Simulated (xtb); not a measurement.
The xtb input:
```
$ xtb mol.xyz --gfn 2 --opt vtight --json

# file mol.xyz
2

B      0.28385541     0.12416754    -0.42113447
H     -0.32956837    -0.15204242     0.48910188
```

### Question
Predict the dipole moment from xtb with GFN2-xTB.

### Answer
1.63 D

### Question
Give the total energy at the end of the optimisation at the level GFN2-xTB.

### Answer
-1.5640 Eh

### Question
Give the HOMO-LUMO gap at the level GFN2-xTB.

### Answer
1.47 eV
